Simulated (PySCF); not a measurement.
H₂Si, charge +1, doublet, at a GFN2-xTB geometry (a state made from the parent by changing its charge; the spin is typed, not shown lowest).

Here is a job for PySCF.
```python
from pyscf import gto, scf, dft, solvent

mol = gto.M(
    atom='''
Si   -0.00188956    0.07393088    0.00321608
H    -1.33266146   -0.55380383    0.02090851
H     1.35911528   -0.48122846   -0.06593367
''',
    basis='cc-pvdz',
    charge=1,
    spin=1,
    verbose=4,
)

mf = dft.UKS(mol)
mf.xc = 'b3lyp'
mf = mf.PCM()
mf.with_solvent.method = 'SS(V)PE'
mf.with_solvent.eps = 46.826
mf.kernel()
mf.analyze()
```

Q: Give the <S^2> at the level PySCF with B3LYP/cc-pVDZ, SS(V)PE(dimethylsulfoxide).

A: 0.751

Q: Give the nuclear repulsion energy at the level B3LYP/cc-pVDZ, SS(V)PE(dimethylsulfoxide).

A: 10.2657 Eh

Q: Estimate the total energy that B3LYP/cc-pVDZ, SS(V)PE(dimethylsulfoxide) returns for this input.

A: -290.3976 Eh

Q: Predict the number of basis functions from B3LYP/cc-pVDZ, SS(V)PE(dimethylsulfoxide).

A: 28

Q: Estimate the HOMO energy that B3LYP/cc-pVDZ, SS(V)PE(dimethylsulfoxide) returns for this input.

A: -8.79 eV

These values belong to the state on which the SCF converged, which isn't shown to be the lowest.
